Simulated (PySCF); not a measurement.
**Finite-field polarisability of C²⁺ (carbon, charge +2)**

[He] 2s2, closed-shell 1S. Computed with PySCF 2.14 in aug-cc-pVQZ with one added diffuse shell each of s, p, d, f, g type (7s6p5d4f3g, 105 functions), with no relativity, point nucleus. Frozen: 1s2. Energy changes in a uniform field (μhartree):

```tsv
axis	F (au)	HF	MP2	CCSD	CCSD(T)
x	0.0067	-101.176	-95.751	-86.132	-86.132
x	0.0134	-404.701	-383.016	-344.572	-344.572
```

(1) Derive α along x at CCSD(T) from the two fields.

(2) And the mean polarisability at each level?

Answers

(1) With ΔE = −αF²/2 − γF⁴/24, α = −(16 ΔE(F) − ΔE(2F))/(6F²) = 3.837 bohr³.

(2) HF 4.508, MP2 4.266, CCSD 3.837, CCSD(T) 3.837 bohr³.
